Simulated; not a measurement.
Geometry optimisation, DFT PBE-D3(BJ), scalar-relativistic, plane waves, PAW.

The input (input.yaml):

```yaml
crystal:
  lattice:
    - [7.6, 0.0, 0.0]
    - [-3.8, 6.581793, 0.0]
    - [0.0, 0.0, 15.9]
  atoms:
    - { symbol: Zr, position: [0.0, 0.0, 0.1540881] }
    - { symbol: Se, position: [0.3333333, 0.1666667, 0.245283] }
    - { symbol: Se, position: [0.1666667, 0.3333333, 0.0628931] }
    - { symbol: Zr, position: [0.0, 0.5, 0.1540881] }
    - { symbol: Se, position: [0.3333333, 0.6666667, 0.245283] }
    - { symbol: Se, position: [0.1666667, 0.8333333, 0.0628931] }
    - { symbol: Zr, position: [0.5, 0.0, 0.1540881] }
    - { symbol: Se, position: [0.8333333, 0.1666667, 0.245283] }
    - { symbol: Se, position: [0.6666667, 0.3333333, 0.0628931] }
    - { symbol: Zr, position: [0.5, 0.5, 0.1540881] }
    - { symbol: Se, position: [0.8333333, 0.6666667, 0.245283] }
    - { symbol: Se, position: [0.6666667, 0.8333333, 0.0628931] }
    - { symbol: Se, position: [0.4938313, 0.4959976, 0.3446541] }
basis:
  ecutwfc: 420.0
kpoints:
  mp_grid: { grid: [2, 2, 1] }
hamiltonian:
  xc: pbe
  dispersion: d3bj
scf:
  occupations: { method: fermi_dirac, width: 0.02 }
  lower_state_search: "off"
relax:
  f_tol: 0.03
  max_steps: 60
  adjacent_minimum: "off"
```

Run as:

```bash
$ dft run input.yaml --threads 2 --pin off --max-ram 5120MiB --backend cpu --events-out ev --progress --plain --runs-dir out
```

Problem. Where does it end, and by what steps?

Solution. The run converged. Limits of this set-up: coarse k mesh, slab without dipole correction. After 12 steps the energy has fallen by 2.046 eV; Se13 moved furthest, 0.71 Å. Parted: Se11–Se13 (2.74 → 3.38 Å).

| step | energy less start (eV) | largest force component (eV/Å) | accepted |
| --- | --- | --- | --- |
| 0 | 0.0000 | 1.481 | yes |
| 1 | -0.9382 | 0.757 | yes |
| 2 | -1.4261 | 0.810 | yes |
| 3 | -1.7162 | 0.516 | yes |
| 4 | -1.8705 | 0.828 | yes |
| 5 | -1.9713 | 0.422 | yes |
| 6 | -1.9905 | 0.506 | yes |
| 7 | -2.0210 | 0.365 | yes |
| 8 | -2.0002 | 0.271 | no |
| 9 | -2.0380 | 0.205 | yes |
| 10 | -2.0416 | 0.067 | yes |
| 11 | -2.0453 | 0.032 | yes |
| 12 | -2.0462 | 0.024 | yes |

```xyz
13
Lattice="7.6000 0.0000 0.0000 -3.8000 6.5818 0.0000 0.0000 0.0000 15.9000" Properties=species:S:1:pos:R:3
Zr -0.056 0.046 2.370
Se 2.081 0.744 4.196
Se 0.170 2.305 0.992
Zr -1.930 3.359 2.329
Se -0.224 4.679 3.981
Se -1.843 5.578 0.752
Zr 3.912 0.021 2.216
Se 5.781 1.175 3.938
Se 3.667 2.344 0.953
Zr 1.881 3.312 2.861
Se 3.979 4.532 4.035
Se 1.991 5.375 0.900
Se 1.460 2.702 5.357
```

Whether the end is a true minimum wasn't checked by a vibrational analysis.

Run time: 3.3 min on 2 threads of Arm Neoverse N1, with other jobs on the host, peak memory 1.4 GiB.
